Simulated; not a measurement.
Ca18+, 2 electrons, occupied as [He].

All-electron calculation, scalar-relativistic Kohn-Sham, r2SCAN, spin-polarised, spherical densities, finite nucleus; meta-GGA in the generalised Kohn-Sham scheme; Fermi nuclear charge, rms radius 3.4776 fm. Program: a radial shooting solver on a logarithmic mesh with Libxc functionals.

Energy parts (hartree):
| part | energy |
|---|---|
| total | -389.72720 |
| kinetic | 393.81502 |
| electron-nucleus | -795.85738 |
| Hartree | 24.73782 |
| exchange-correlation | -12.42266 |

Orbitals (lengths in bohr, moments of r in powers of bohr):
| orbital | occ. | eigenvalue (hartree) | <1/r> |
|---|---|---|---|
| 1s | 2 | -184.5902 | 19.90 |

The highest occupied level is 1s at -5023.0 eV. The electron density at the nucleus is 5725 e/bohr^3 (large components only). For comparison, the ionisation energy in NIST's Atomic Spectra Database is 5128.9 eV (theoretical). In exact Kohn-Sham theory the highest level is minus the ionisation energy, but local and semilocal functionals leave it too shallow, through self-interaction and a potential that decays too fast; potentials with the right tail come closer.

Timing: the calculation behind this took 0.03 s (wall time) on one thread (processor not recorded).
